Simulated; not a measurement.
Species: the copernicium ion Cn3+. Configuration: [Hg] 5f14 6p(1/2: 2, 3/2: 3) 6d(3/2: 4, 5/2: 4) 7s2 (not the ground configuration). Method: Dirac Kohn-Sham, BLYP, spin-unpolarised, spherical densities, finite nucleus; Fermi nuclear charge, rms radius 6.07 fm (estimated from 0.836 A^(1/3) + 0.57 fm); computed with a radial shooting solver on a logarithmic mesh with Libxc functionals.

Unscreened Slater integrals over Kohn-Sham orbitals (hartree). Large and small components are both included.

integral,value
"F0(7s1/2,7s1/2)",0.42585
"F0(7s1/2,6d5/2)",0.47345
"G2(7s1/2,6d5/2)",0.16967
"F0(7s1/2,6d3/2)",0.48111
"G2(7s1/2,6d3/2)",0.15054
"F0(7s1/2,6p3/2)",0.50507
"G1(7s1/2,6p3/2)",0.080048
"F0(6d5/2,6d5/2)",0.56323
"F2(6d5/2,6d5/2)",0.30372
"F4(6d5/2,6d5/2)",0.20539
"F0(6d5/2,6d3/2)",0.57899
"F2(6d5/2,6d3/2)",0.31124
"G2(6d5/2,6d3/2)",0.30953
"G4(6d5/2,6d3/2)",0.20957
"F0(6d5/2,6p3/2)",0.63162
"F2(6d5/2,6p3/2)",0.32147
"G1(6d5/2,6p3/2)",0.37449
"G3(6d5/2,6p3/2)",0.23677
"F0(6d3/2,6d3/2)",0.59657
"F2(6d3/2,6d3/2)",0.32171
"F0(6d3/2,6p3/2)",0.65617
"F2(6d3/2,6p3/2)",0.34288
"G1(6d3/2,6p3/2)",0.41725
"G3(6d3/2,6p3/2)",0.26327
"F0(6p3/2,6p3/2)",0.74396
"F2(6p3/2,6p3/2)",0.40867

Cost: the calculation behind this took 0.29 s (wall time) on one thread (processor not recorded).
